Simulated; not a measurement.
Pulling on the N5–H6 bond in AlH6N (SMILES N.[AlH3]) (multiplicity 1 held, fragments rigid). Energies count from the point at 1.016 Å.
Geometry at that point (charge 0, multiplicity 1):
| atom | x (Å) | y (Å) | z (Å) |
|---|---|---|---|
| Al | -0.6463 | -0.1085 | 0.4767 |
| H | 0.0671 | -0.8154 | 1.7178 |
| H | -1.0928 | 1.4142 | 0.6527 |
| H | -1.5252 | -1.0271 | -0.4891 |
| N | 1.0080 | 0.1692 | -0.7435 |
| H | 0.7469 | 0.6228 | -1.6143 |
| H | 1.4448 | -0.7187 | -0.9734 |
| H | 1.7049 | 0.7502 | -0.2863 |

U- levels take the lowest unrestricted solution at each point, which mixes spins at long bonds. Active spaces are followed from a long bond inwards. Curves can end on different states.

Correlated levels freeze the cores.

Codes used: unnamed code (Gaussian basis) for Hartree–Fock, density functionals and correlated methods.

Energies in kcal/mol.

```tsv
R (Å)	U-HF/cc-pV(D+d)Z	U-SCS-MP2/cc-pV(D+d)Z	CASSCF(2,2)/cc-pV(D+d)Z	FIC-MRCISD+Q on CASSCF(2,2)/cc-pV(D+d)Z
0.813	33.6	37.0	37.1	37.1
0.914	6.1	7.8	8.0	7.9
1.016	0.0	0.0	0.0	0.0
1.118	5.4	3.7	…	3.6
1.219	16.7	13.3	12.1	13.0
1.372	38.5	32.4	29.6	31.5
1.524	61.5	55.8	47.6	50.7
1.778	83.0	98.5	72.6	78.0
2.032	90.4	112.8	89.4	97.0
2.337	93.3	118.5	…	109.8
2.743	94.3	120.5	106.1	116.5
3.251	94.5	121.1	107.9	118.7
```

### Question
Fill in the missing entries.

### Answer

- 2.337, CASSCF(2,2)/cc-pV(D+d)Z: 100.4
- 1.118, CASSCF(2,2)/cc-pV(D+d)Z: 3.2

Doubts at one or more of the structures used: a spin-contaminated determinant (U-HF/cc-pV(D+d)Z, U-SCS-MP2/cc-pV(D+d)Z).

The program is a quantum-chemistry and plane-wave code.
